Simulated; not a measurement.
Values are calculated unless marked as measured or tabulated.
Species: a nucleus of charge 102.9 with 100 electrons. Configuration: [Rn] 5f14. Code: a radial shooting solver on a logarithmic mesh with Libxc functionals. Model: scalar-relativistic Kohn-Sham, PBEsol, spin-polarised, spherical densities, finite nucleus; Fermi nuclear charge, rms radius 5.9 fm (estimated from 0.836 A^(1/3) + 0.57 fm).

Radial electron density D(r) = 4 pi r^2 rho(r):

```
   r/bohr * D(r) (the largest magnitude, 208, reaches the edge; | marks zero)
 0.001356 |              *
 0.001566 |                *
 0.001808 |                   *
 0.002088 |                      *
 0.002412 |                         *
 0.002808 |                            *
 0.003243 |                               *
 0.003745 |                                  *
 0.004325 |                                    *
 0.005035 |                                      *
 0.005815 |                                        *
 0.006716 |                                        *
 0.007756 |                                        *
 0.008957 |                                      *
  0.01043 |                                     *
  0.01204 |                                   *
  0.01391 |                                  *
  0.01606 |                                   *
   0.0187 |                                     *
  0.02159 |                                         *
  0.02494 |                                              *
   0.0288 |                                                   *
  0.03326 |                                                      *
  0.03872 |                                                      *
  0.04472 |                                                   *
  0.05165 |                                              *
  0.05965 |                                           *
  0.06944 |                                            *
  0.08019 |                                                *
  0.09261 |                                                    *
    0.107 |                                                     *
   0.1235 |                                                *
   0.1438 |                                        *
   0.1661 |                                   *
   0.1918 |                                   *
   0.2215 |                                       *
   0.2579 |                                        *
   0.2978 |                                  *
   0.3439 |                         *
   0.3972 |                 *
   0.4587 |              *
    0.534 |              *
   0.6167 |              *
   0.7122 |            *
   0.8226 |         *
   0.9576 |       *
    1.106 |     *
    1.277 |   *
    1.475 |  *
    1.703 | *
    1.983 |*
     2.29 *
    2.645 *
    3.055 *
    3.556 *
    4.107 *
    4.743 *
```

D(r) has 5 maxima, at r = 0.00666, 0.0357, 0.102, 0.244, 0.560 bohr, and minima at 0.0144, 0.0631, 0.176, 0.489 bohr, inside which lie 1.81, 10.64, 30.20, 63.27 electrons.

Timing: the calculation behind this needed 0.46 s (wall time) on one thread (processor not recorded).
